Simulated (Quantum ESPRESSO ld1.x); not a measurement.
Neutral plutonium, configuration [Rn] 5f6 7s2. All-electron calculation, non-relativistic Kohn-Sham, LDA (Slater exchange, Gunnarsson-Lundqvist correlation), spin-unpolarised, spherical densities, point nucleus; relativity is left out, which matters for an element this heavy. Program: ld1.x of Quantum ESPRESSO 7.5.

Unscreened Slater integrals over Kohn-Sham orbitals (eV). Empty in this configuration: 6d, 7p.

F0(7p,7p): 4.0347
F2(7p,7p): 2.1922
F0(7p,6d): 4.8806
F2(7p,6d): 1.7296
G1(7p,6d): 1.1645
G3(7p,6d): 0.82731
F0(7p,7s): 4.4852
G1(7p,7s): 2.7998
F0(7p,5f): 5.2494
F2(7p,5f): 0.64305
G2(7p,5f): 0.15523
G4(7p,5f): 0.13715
F0(7p,6p): 5.1398
F2(7p,6p): 1.0072
G0(7p,6p): 0.16376
G2(7p,6p): 0.22205
F0(6d,6d): 7.8763
F2(6d,6d): 3.9801
F4(6d,6d): 2.5825
F0(6d,7s): 5.9822
G2(6d,7s): 1.8387
F0(6d,5f): 10.129
F2(6d,5f): 2.9384
F4(6d,5f): 1.4963
G1(6d,5f): 1.6080
G3(6d,5f): 1.1905
G5(6d,5f): 0.89159
F0(6d,6p): 9.5359
F2(6d,6p): 4.3254
G1(6d,6p): 4.7903
G3(6d,6p): 2.9542
F0(7s,7s): 5.2051
F0(7s,5f): 6.6946
G3(7s,5f): 0.26070
F0(7s,6p): 6.4964
G1(7s,6p): 0.41252
F0(5f,5f): 19.878
F2(5f,5f): 9.7864
F4(5f,5f): 6.3559
F6(5f,5f): 4.6538
F0(5f,6p): 14.993
F2(5f,6p): 6.3068
G2(5f,6p): 3.8892
G4(5f,6p): 2.8939
F0(6p,6p): 13.046
F2(6p,6p): 7.1145

Derived for the open shells (J is the average intra-shell exchange parameter used in DFT+U). 5f: F4/F2 = 0.649, F6/F2 = 0.476, J = (286 F2 + 195 F4 + 250 F6)/6435 = 0.8084 eV.

Timing: the run behind this needed 0.81 s of wall time on one thread (processor not recorded).
